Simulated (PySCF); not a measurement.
Values are calculated unless marked as measured or tabulated.
## GeH3NOF

The system: GeH3NOF, a small molecule (built as: Ge site whose three back bonds go to OH, F, NH2); neutral, doublet. The structure, one conformer, was relaxed in the gas phase by PBE0-D3(BJ)/def2-SVP. No frequency run checks that it is a minimum.

SMILES: [NH2][Ge]([OH])[F]

Coordinates in Å:
```
Ge1    -0.073    0.200   -0.727
O2     -0.907   -1.330   -0.379
F3      1.458   -0.247   -1.462
N4      0.260    0.872    0.946
H5     -0.681   -2.024   -1.010
H6      0.443    1.871    0.996
H7     -0.470    0.624    1.613
```

EPR values by unrestricted B3LYP, IGLO-III on F N O, def2-TZVP-core on Ge, pcH-1 on H (-core: s and p functions uncontracted, three tight s functions added).

**Question.** Predict g and the largest hyperfine couplings. Where does the spin sit?

**Answer.** g = 1.9933, 2.0010, 2.0025. The spin sits on Ge1 (66 %, bonded to 1 F + 1 N + 1 O) by Mulliken populations.
```
atom  isotope  isotropic (MHz)  dipolar, principal values (MHz)
  F3      19F            331.0            -168.3, -164.7, 332.9
 Ge1     73Ge           -417.7                -41.3, 19.9, 21.4
  O2      17O            -28.6                -39.6, 19.5, 20.1
  N4      14N             16.5               -12.1, -12.0, 24.1
  H6       1H            -15.8                -15.0, -4.4, 19.4
  H7       1H            -11.1                -14.9, -2.6, 17.5
```

**Question.** How do the isotropic couplings move with BHandHLYP?

**Answer.** F3 331.0 to 359.3 MHz, Ge1 -417.7 to -440.9 MHz, O2 -28.6 to -33.3 MHz, N4 16.5 to 19.0 MHz.

Hyperfine couplings lack scalar relativity, which matters from Cu on.

The 2 runs behind this took 3.7 min in all, one thread each of Arm Neoverse N1 on a shared host, launched as `OMP_NUM_THREADS=1 python cluster_run.py task.json out`.
